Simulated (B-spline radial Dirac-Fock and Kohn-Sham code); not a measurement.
The computed values come from a radial atomic solver: Dirac-Fock (average of configuration) total-energy differences with a finite nucleus, the Breit interaction including its frequency dependence, and self-energy and vacuum-polarisation corrections. Free atoms and ions in their tabulated ground configurations, energies from the vacuum level.

Question: Order these levels by binding energy, lowest first.
A. Cm 7s
B. Nd⁺ 6s
C. Ce 6s
D. Hs 7s
E. Os 6s
F. Cu 3d3/2

Answer: C (4.76 eV), A (5.59 eV), E (7.49 eV), F (7.67 eV), D (9.26 eV), B (9.98 eV).
